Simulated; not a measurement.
Results of a calculation; reference values are marked as such.
All-electron atom: the promethium ion Pm3+ in [Kr] 4d10 4f4 5s2 5p5.5 5d0.5 (fractional occupations, a model configuration). Level of theory: scalar-relativistic Kohn-Sham, LDA (Slater exchange, Perdew-Zunger correlation), spin-polarised, spherical densities, finite nucleus; open shells are filled with parallel spins first (spin-orbit coupling, left out, can overturn this in heavy ions); Fermi nuclear charge, rms radius 4.962 fm (a radial shooting solver on a logarithmic mesh with Libxc functionals).

Unscreened Slater integrals over Kohn-Sham orbitals (cm^-1). They are taken over the spin-up orbitals.

| integral | value |
|---|---|
| F0(5d,5d) | 90492 |
| F2(5d,5d) | 48061 |
| F4(5d,5d) | 32129 |
| F0(5d,4f) | 113330 |
| F2(5d,4f) | 31755 |
| F4(5d,4f) | 16181 |
| G1(5d,4f) | 15946 |
| G3(5d,4f) | 12920 |
| G5(5d,4f) | 9854.3 |
| F0(5d,5p) | 102640 |
| F2(5d,5p) | 50826 |
| G1(5d,5p) | 59923 |
| G3(5d,5p) | 37273 |
| F0(5d,5s) | 106460 |
| G2(5d,5s) | 38654 |
| F0(4f,4f) | 220480 |
| F2(4f,4f) | 103830 |
| F4(4f,4f) | 64934 |
| F6(4f,4f) | 46651 |
| F0(4f,5p) | 146480 |
| F2(4f,5p) | 53100 |
| G2(4f,5p) | 28806 |
| G4(4f,5p) | 22198 |
| F0(4f,5s) | 162360 |
| G3(4f,5s) | 32769 |
| F0(5p,5p) | 123560 |
| F2(5p,5p) | 66829 |
| F0(5p,5s) | 131360 |
| G1(5p,5s) | 88288 |
| F0(5s,5s) | 141360 |

Derived for the open shells (J is the average intra-shell exchange parameter used in DFT+U). 4f: F4/F2 = 0.625, F6/F2 = 0.449, J = (286 F2 + 195 F4 + 250 F6)/6435 = 8395 cm^-1. 5p: J = F2/5 = 13370 cm^-1. 5d: Racah B = F2/49 - 5 F4/441 = 616.6 cm^-1, C = 35 F4/441 = 2550 cm^-1, C/B = 4.14, F4/F2 = 0.668, J = (F2 + F4)/14 = 5728 cm^-1.

Run time: the calculation behind this took 0.24 s of wall time on one thread (processor not recorded).
